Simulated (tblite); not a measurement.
Record of a relaxation.

Compound: C5H8AlBr.
Bonds: C1–C2 (triple), C2–Al3, Al3–Br4, Al3–C5, C5–C6, C5–C7. Hydrogens: H8 on C1; H9 on C5; H10, H11, H12 on C6; H13, H14, H15 on C7.

Computed with GFN2-xTB (tblite), gas phase: L-BFGS steps from a force-field or distance-geometry start until the largest atomic force falls under 0.01 eV/Å. 11 of its 140 geometries are shown.

Step 0: E = -541.1837 eV, largest atomic force 1.476 eV/Å
```
atom  x, y, z in Å  |  force x, y, z in eV/Å
C1      3.715   -0.413   -0.600   -1.265  -0.163   0.698
C2      2.630   -0.546   -0.044    1.284  -0.137  -0.714
Al3     0.942   -0.764    0.900    0.418   0.351   1.371
Br4     0.964   -1.426    3.182   -0.043   0.176  -1.236
C5     -0.619    0.269    0.167    0.487  -0.301  -0.251
C6     -1.932   -0.139    0.795   -1.018   0.428   0.203
C7     -0.726   -0.141   -1.303   -1.048   0.287  -0.810
H8      4.651   -0.278   -1.072   -0.082   0.002   0.024
H9     -0.424    1.357    0.200   -0.275  -0.268   0.161
H10    -1.959   -1.239    0.910   -0.152   0.485   0.245
H11    -2.736    0.145    0.085    0.101  -0.123   0.556
H12    -2.127    0.381    1.746    0.079  -0.451  -0.197
H13     0.260   -0.368   -1.710   -0.154  -0.022  -0.322
H14    -1.426   -1.019   -1.378    1.007   0.564  -0.154
H15    -1.219    0.684   -1.901    0.660  -0.827   0.427
```

Step 14: E = -541.5828 eV, largest atomic force 0.228 eV/Å
```
atom  x, y, z in Å  |  force x, y, z in eV/Å
C1      3.730   -0.429   -0.578    0.038  -0.006  -0.025
C2      2.679   -0.614   -0.003   -0.058   0.057   0.039
Al3     0.992   -0.612    0.976    0.043   0.068  -0.213
Br4     0.972   -1.454    3.071   -0.005  -0.030   0.069
C5     -0.654    0.216    0.138   -0.005  -0.038   0.012
C6     -1.983   -0.132    0.833   -0.145   0.084   0.045
C7     -0.700   -0.148   -1.357   -0.123   0.026  -0.107
H8      4.645   -0.293   -1.094   -0.109  -0.050   0.073
H9     -0.554    1.317    0.186    0.036  -0.091   0.013
H10    -2.108   -1.207    0.997    0.101   0.087  -0.041
H11    -2.826    0.208    0.227    0.032   0.017   0.019
H12    -2.050    0.371    1.800    0.029  -0.092   0.024
H13     0.301   -0.294   -1.768    0.058   0.040   0.018
H14    -1.264   -1.069   -1.514    0.108   0.013   0.053
H15    -1.185    0.641   -1.935   -0.001  -0.083   0.023
```

Step 28: E = -541.6207 eV, largest atomic force 0.198 eV/Å
```
atom  x, y, z in Å  |  force x, y, z in eV/Å
C1      3.716   -0.452   -0.562    0.009  -0.029  -0.001
C2      2.639   -0.499   -0.014    0.043  -0.045   0.002
Al3     0.965   -0.574    0.947   -0.153   0.027   0.122
Br4     0.963   -1.474    3.031    0.003   0.024  -0.073
C5     -0.688    0.228    0.115    0.086  -0.012   0.084
C6     -1.998   -0.107    0.853    0.054  -0.016  -0.056
C7     -0.686   -0.160   -1.374   -0.011   0.004   0.072
H8      4.645   -0.419   -1.054    0.107   0.020  -0.054
H9     -0.551    1.325    0.147   -0.120  -0.027  -0.008
H10    -2.161   -1.185    0.899    0.047  -0.011  -0.003
H11    -2.866    0.332    0.364   -0.003   0.101  -0.101
H12    -1.964    0.273    1.876    0.025  -0.042  -0.017
H13     0.334   -0.093   -1.765   -0.050   0.041  -0.038
H14    -1.027   -1.183   -1.516   -0.012  -0.068   0.049
H15    -1.325    0.492   -1.968   -0.025   0.032   0.022
```

Step 42: E = -541.6424 eV, largest atomic force 0.074 eV/Å
```
atom  x, y, z in Å  |  force x, y, z in eV/Å
C1      3.738   -0.491   -0.554   -0.036   0.001   0.022
C2      2.663   -0.509    0.003    0.051  -0.007  -0.029
Al3     0.971   -0.520    0.952    0.057  -0.035   0.031
Br4     0.953   -1.478    3.005   -0.006   0.017   0.004
C5     -0.681    0.268    0.126    0.006   0.003  -0.058
C6     -1.991   -0.100    0.839    0.029  -0.019  -0.017
C7     -0.692   -0.162   -1.351    0.000  -0.011  -0.048
H8      4.670   -0.472   -1.049   -0.002  -0.008   0.007
H9     -0.609    1.369    0.125    0.000   0.017   0.017
H10    -2.176   -1.174    0.784    0.012  -0.011   0.009
H11    -2.834    0.413    0.379   -0.062   0.016  -0.007
H12    -1.950    0.182    1.892   -0.014  -0.002   0.017
H13     0.282    0.029   -1.810   -0.045   0.025   0.015
H14    -0.896   -1.229   -1.446   -0.002   0.001   0.029
H15    -1.452    0.377   -1.917    0.011   0.012   0.005
```

Step 56: E = -541.6456 eV, largest atomic force 0.072 eV/Å
```
atom  x, y, z in Å  |  force x, y, z in eV/Å
C1      3.756   -0.519   -0.546    0.010  -0.002   0.008
C2      2.678   -0.546    0.004    0.003   0.002  -0.005
Al3     0.983   -0.521    0.946   -0.033   0.009  -0.012
Br4     0.934   -1.406    3.029    0.010  -0.002   0.022
C5     -0.676    0.269    0.119   -0.036  -0.001   0.003
C6     -1.981   -0.120    0.836    0.008   0.009  -0.009
C7     -0.710   -0.138   -1.362    0.009  -0.015  -0.003
H8      4.693   -0.498   -1.032    0.002  -0.011  -0.003
H9     -0.611    1.371    0.145   -0.005  -0.009  -0.026
H10    -2.146   -1.198    0.783    0.011   0.042   0.036
H11    -2.838    0.375    0.371    0.049  -0.022   0.048
H12    -1.943    0.172    1.889   -0.036  -0.044  -0.044
H13     0.244    0.086   -1.841   -0.003   0.031  -0.015
H14    -0.887   -1.210   -1.463   -0.006  -0.013   0.007
H15    -1.502    0.385   -1.899    0.017   0.025  -0.007
```

Step 70: E = -541.6489 eV, largest atomic force 0.044 eV/Å
```
atom  x, y, z in Å  |  force x, y, z in eV/Å
C1      3.773   -0.587   -0.514    0.007  -0.004  -0.001
C2      2.680   -0.575    0.007   -0.002   0.010   0.001
Al3     0.980   -0.484    0.937    0.001   0.006  -0.015
Br4     0.947   -1.283    3.059   -0.001   0.014  -0.018
C5     -0.685    0.286    0.100    0.007  -0.006  -0.001
C6     -1.959   -0.158    0.840   -0.007  -0.013  -0.008
C7     -0.735   -0.097   -1.388    0.008   0.019   0.012
H8      4.719   -0.601   -0.981   -0.001  -0.010   0.000
H9     -0.657    1.389    0.138    0.000  -0.002  -0.004
H10    -2.086   -1.238    0.767   -0.022  -0.022   0.017
H11    -2.842    0.318    0.413   -0.008   0.002  -0.003
H12    -1.909    0.107    1.898    0.005  -0.011  -0.007
H13     0.180    0.214   -1.891    0.043   0.008  -0.007
H14    -0.835   -1.174   -1.518   -0.013  -0.003   0.038
H15    -1.577    0.384   -1.887   -0.017   0.012  -0.005
```

Step 83: E = -541.6516 eV, largest atomic force 0.050 eV/Å
```
atom  x, y, z in Å  |  force x, y, z in eV/Å
C1      3.786   -0.626   -0.503   -0.026  -0.007  -0.005
C2      2.681   -0.555   -0.011    0.020   0.001  -0.012
Al3     0.982   -0.440    0.918    0.022  -0.001   0.015
Br4     0.978   -1.200    3.054   -0.001   0.010  -0.009
C5     -0.703    0.301    0.098   -0.017   0.010   0.001
C6     -1.958   -0.193    0.841    0.003   0.000  -0.017
C7     -0.741   -0.066   -1.393    0.004   0.004  -0.020
H8      4.738   -0.689   -0.954    0.002   0.001   0.006
H9     -0.709    1.404    0.152    0.003  -0.012   0.002
H10    -2.055   -1.277    0.760    0.007   0.014   0.011
H11    -2.859    0.259    0.425   -0.006   0.009   0.002
H12    -1.906    0.065    1.902   -0.010  -0.018  -0.023
H13     0.191    0.224   -1.884   -0.008  -0.018   0.027
H14    -0.866   -1.143   -1.520    0.001   0.040  -0.015
H15    -1.562    0.438   -1.906    0.008  -0.033   0.037
```

Step 97: E = -541.6529 eV, largest atomic force 0.066 eV/Å
```
atom  x, y, z in Å  |  force x, y, z in eV/Å
C1      3.795   -0.671   -0.500   -0.038   0.012   0.012
C2      2.687   -0.561   -0.021    0.056  -0.010  -0.034
Al3     0.992   -0.411    0.911   -0.008   0.005  -0.005
Br4     1.004   -1.101    3.070    0.006  -0.001   0.020
C5     -0.712    0.305    0.102    0.028  -0.005   0.009
C6     -1.961   -0.219    0.832    0.000   0.000   0.012
C7     -0.746   -0.042   -1.393   -0.015   0.005  -0.009
H8      4.753   -0.760   -0.938   -0.039  -0.002   0.014
H9     -0.737    1.406    0.172   -0.002   0.006  -0.002
H10    -2.043   -1.302    0.731    0.000  -0.004   0.003
H11    -2.868    0.230    0.427    0.007   0.005  -0.008
H12    -1.912    0.018    1.897   -0.011  -0.012   0.009
H13     0.169    0.290   -1.886    0.022   0.006   0.001
H14    -0.833   -1.118   -1.540    0.000  -0.007  -0.002
H15    -1.592    0.438   -1.885   -0.008   0.001  -0.020
```

Step 111: E = -541.6547 eV, largest atomic force 0.046 eV/Å
```
atom  x, y, z in Å  |  force x, y, z in eV/Å
C1      3.769   -0.723   -0.521   -0.008  -0.004   0.002
C2      2.663   -0.584   -0.046   -0.011   0.002   0.008
Al3     0.996   -0.378    0.927    0.007  -0.001  -0.030
Br4     1.099   -0.929    3.123   -0.012   0.000   0.019
C5     -0.725    0.298    0.121   -0.016   0.014   0.005
C6     -1.980   -0.263    0.815    0.012  -0.002   0.007
C7     -0.726   -0.007   -1.384    0.017   0.001  -0.011
H8      4.722   -0.844   -0.958   -0.010   0.004  -0.008
H9     -0.772    1.398    0.216   -0.011  -0.007   0.020
H10    -2.044   -1.345    0.686    0.000   0.020  -0.009
H11    -2.884    0.184    0.400    0.009  -0.010   0.004
H12    -1.959   -0.052    1.887    0.007  -0.003  -0.003
H13     0.201    0.343   -1.841   -0.004   0.011  -0.018
H14    -0.800   -1.079   -1.564   -0.016   0.004   0.006
H15    -1.564    0.484   -1.884    0.035  -0.029   0.009
```

Step 125: E = -541.6567 eV, largest atomic force 0.018 eV/Å
```
atom  x, y, z in Å  |  force x, y, z in eV/Å
C1      3.723   -0.781   -0.547   -0.002  -0.001   0.002
C2      2.628   -0.630   -0.051    0.014   0.011   0.003
Al3     0.990   -0.341    0.947   -0.008   0.001   0.008
Br4     1.119   -0.761    3.171   -0.005  -0.001   0.000
C5     -0.734    0.314    0.135    0.002  -0.003  -0.001
C6     -1.979   -0.301    0.799    0.001  -0.001  -0.002
C7     -0.692    0.027   -1.373   -0.001   0.000   0.003
H8      4.665   -0.916   -1.001   -0.008  -0.006  -0.010
H9     -0.823    1.408    0.252    0.006   0.007  -0.006
H10    -2.028   -1.374    0.610    0.005  -0.007  -0.001
H11    -2.891    0.154    0.414    0.001  -0.003  -0.004
H12    -1.955   -0.151    1.881   -0.005   0.003   0.006
H13     0.223    0.427   -1.813    0.009   0.002   0.001
H14    -0.708   -1.047   -1.561    0.000  -0.009  -0.004
H15    -1.543    0.474   -1.887   -0.009   0.007   0.006
```

Step 139: E = -541.6578 eV, largest atomic force 0.009 eV/Å
```
atom  x, y, z in Å  |  force x, y, z in eV/Å
C1      3.692   -0.806   -0.569   -0.004  -0.003  -0.006
C2      2.627   -0.618   -0.023    0.007   0.001  -0.004
Al3     0.993   -0.313    0.976   -0.006  -0.002   0.000
Br4     1.107   -0.681    3.210    0.001  -0.002   0.002
C5     -0.732    0.315    0.144    0.007   0.000   0.005
C6     -1.973   -0.327    0.788   -0.002   0.001  -0.001
C7     -0.672    0.044   -1.366   -0.002   0.003   0.005
H8      4.609   -0.971   -1.063    0.000   0.000   0.004
H9     -0.839    1.407    0.270   -0.004   0.000  -0.002
H10    -2.000   -1.399    0.589    0.001   0.001   0.004
H11    -2.889    0.115    0.393    0.000  -0.004   0.000
H12    -1.968   -0.184    1.871   -0.001   0.003  -0.003
H13     0.246    0.452   -1.793   -0.001   0.000   0.000
H14    -0.685   -1.027   -1.568    0.005   0.006   0.003
H15    -1.521    0.497   -1.881    0.001  -0.004  -0.006
```

Task: Summarise the path.

Result: The energy falls by 45.74 kJ/mol from step 0 to step 139; nine tenths of that is first reached at step 26. It falls at every step. The largest force goes from 1.476 to 0.009 eV/Å. Among the bonds Al3–Br4 changes most, from 2.376 to 2.266 Å; the atoms move by 0.496 Å rms after alignment.

What follows is the cost of the whole relaxation. The run took 1.8 s on an Arm Neoverse N1 with one thread, no GPU, shared host.
